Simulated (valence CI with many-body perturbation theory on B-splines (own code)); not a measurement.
# Cm32+: key properties

Level of theory: configuration interaction combined with many-body perturbation theory (CI+MBPT): four valence electrons over a frozen Dirac-Fock core [Kr] 4d10 4f14, a basis of 11 s, 11 p, 10 d, 8 f, 5 g, 2 h functions for each j, with the one-electron correlation potential Σ1 (screened to all orders), the two-electron term Σ2, the three-electron term Σ3, Breit, model QED; selected single and double excitations, second order for the rest, scaled by the run's own slope (own B-spline code, finite nucleus).

The last digits are not significant, and no measured levels were compared; by estimate large intervals hold to a few tenths of a per cent, small ones and those within an open d or f shell to about a per cent. The list stops below the first excitations out of the core.

Levels are named by their leading jj configuration (3d3/2^4 stands for four electrons in 3d with j = 3/2), which in mixed levels can hold well under half, so a name can repeat and another be missing.

Rates and lifetimes use the calculated energies. Strong lines usually hold to 10 to 20 %, long lifetimes can be off by a factor of two.

(1) What is the ground level?

(2) Among levels below 203.12 eV, which E1 lines absorb most strongly from the ground level?

(3) How well does LS coupling describe the low levels?

(4) Where does the other parity begin?

(5) Name the longest-lived excited levels whose lifetime is computed, and their main decay.

(6) What is the ionisation energy?

Results:

(1) (5s^2 5p1/2^2) J=0, composition 69 % 5s2 5p2 3P + 31 % 5s2 5p2 1S.

(2) to (5s 5p1/2^2 5p3/2) J=1 at 7.112 nm, f = 1.02.

(3) Among the lowest 7 levels the leading LS term, summed over configurations, holds 64 % on average. For single configurations the figures are 64 % in LS and 99 % in jj coupling. Terms mix most in the J = 1 level at 174.34 eV, where the leading one holds 35 %.

(4) At (5s 5p1/2^2 5p3/2) J=2, 165.08 eV.

(5) (5s^2 5p1/2 5p3/2) J=2 at 93.11 eV lives 1.59 μs, mostly by E2 to (5s^2 5p1/2^2) J=0; (5s^2 5p1/2 5p3/2) J=1 at 90.31 eV lives 223 ns, mostly by M1 to (5s^2 5p1/2^2) J=0.

(6) 1140.2 eV; NIST lists 1140 ± 60 eV (theoretical).

Cost: the calculation behind this took 1.7 min of wall time on one thread of Arm Neoverse V1. The host was shared with other jobs.
